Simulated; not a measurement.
Reaction: H3BO (borinic acid, SMILES OB) → H2BO (SMILES O[BH], doublet) + H (doublet) (the B-H bond breaks)
Each species at its own B3LYP-D3(BJ)/def2-TZVP minimum. The radical is the planar cis conformer of H-B-O-H, and the dissociation energy refers to that conformer, not to the trans one.

Total energies in hartree. Open shells are spin-unrestricted; no spin-orbit coupling. Correlated methods leave the cores frozen. No relativity. For partners of very few electrons the exact lower level stands in for a higher one.

```csv
species,HF/cc-pVTZ,CCSD(T)/cc-pVTZ,HF/cc-pVQZ,CCSD(T)/cc-pVQZ,CCSDT(Q)/cc-pVTZ
"1: H3BO (borinic acid, SMILES BO)",-101.36850,-101.74905,-101.37655,-101.78090,-101.74991
"2: H2BO (SMILES [BH]O, doublet)",-100.72714,-101.07275,-100.73513,-101.10352,-101.07366
3: H (doublet),-0.49981,-0.49981,-0.49995,-0.49995,-0.49981
```

Work out the bond dissociation energy (enthalpy at 298 K, B3LYP-D3(BJ) rigid-rotor harmonic-oscillator terms) in kcal/mol: take Hartree-Fock from cc-pVQZ, extrapolate the CCSD(T) correlation energy as X^-3 (X = 3, 4), and add CCSDT(Q) - CCSD(T) in cc-pVTZ. The further terms named in the bracket sum to -0.00963 hartree. 1 hartree = 627.51 kcal/mol.


Species 1: correlation (64·(-0.40435) - 27·(-0.38055))/37 = -0.42172; step -0.00086; E1 = -101.37655 + (-0.42172) + (-0.00086) = -101.79913
Species 2: correlation (64·(-0.36839) - 27·(-0.34561))/37 = -0.38501; step -0.00091; E2 = -100.73513 + (-0.38501) + (-0.00091) = -101.12105
Species 3: correlation (64·(0.00000) - 27·(0.00000))/37 = 0.00000; step +0.00000; E3 = -0.49995 + (0.00000) + (+0.00000) = -0.49995
-1·E1 +1·E2 +1·E3 -0.00963 = 0.16850 hartree = 105.7 kcal/mol.
